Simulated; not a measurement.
`C[S][Zn][OH]` and `C[S][Zn][Br]` differ in one atom or group.

PBE0-D4/def2-TZVP geometries, multiplicity 1. Each molecule was computed in one conformer, which needn't be the lowest.

Scalar relativity is left out up to krypton.

| property | `C[S][Zn][OH]` |
| --- | --- |
| HOMO energy (ωB97M-V/def2-TZVPP) / eV | -9.04 |
| HOMO energy (B3LYP/def2-TZVPP) / eV | -6.63 |
| HOMO–LUMO gap (PBE/def2-TZVPP) / eV | 3.94 |
| HOMO–LUMO gap (ωB97M-V/def2-TZVPP) / eV | 9.73 |
| size of the dipole moment (B3LYP/def2-TZVPP) / D | 1.91 |
| size of the dipole moment (ωB97M-V/def2-TZVPP) / D | 1.89 |

Problem. What does the change do to each property? (Best estimate.)

Solution. The program gave:
```json
{"property": "HOMO energy (ωB97M-V/def2-TZVPP) / eV", "`C[S][Zn][Br]`": "-9.23", "shift": "-0.19"}
{"property": "HOMO energy (B3LYP/def2-TZVPP) / eV", "`C[S][Zn][Br]`": "-6.83", "shift": "-0.20"}
{"property": "HOMO–LUMO gap (PBE/def2-TZVPP) / eV", "`C[S][Zn][Br]`": "3.80", "shift": "-0.14"}
{"property": "HOMO–LUMO gap (ωB97M-V/def2-TZVPP) / eV", "`C[S][Zn][Br]`": "9.67", "shift": "-0.06"}
{"property": "size of the dipole moment (B3LYP/def2-TZVPP) / D", "`C[S][Zn][Br]`": "1.98", "shift": "0.07"}
{"property": "size of the dipole moment (ωB97M-V/def2-TZVPP) / D", "`C[S][Zn][Br]`": "1.92", "shift": "0.03"}
```

With PBE0 the HOMO falls by 0.20 eV and the LUMO falls by 0.35 eV, so the gap narrows by about 0.15 eV. PBE moves the HOMO by -0.21 eV and ωB97M-V by -0.19 eV. Dipoles are sizes alone; their direction can turn.

B3LYP here is the variant with VWN-RPA as its local correlation; programs differ in this.

Spin–orbit coupling is left out; it splits and shifts lone-pair levels of the heavy atoms by tenths of an eV.

Positive LUMOs are unbound, so they and the gaps depend on the basis.

Wall times of runs on species here (7 to 8 atoms): PBE0-D4/def2-TZVPP single point (2 runs), 1.9 to 2.1 s each; B97M-V/def2-TZVPP single point, 4.6 s; wB97M-V/def2-TZVPP single point (2 runs), 6 to 6.5 s each; PBE0-D4/def2-TZVP relaxation (2 runs), 27 to 35 s each; PBE0-D4/def2-TZVP vibrational analysis, 73 s. They ran on 4 threads of Intel Xeon Platinum 8488C or Intel Xeon Platinum 8581C. The hosts were shared, so the times are rough. The program was a development build.
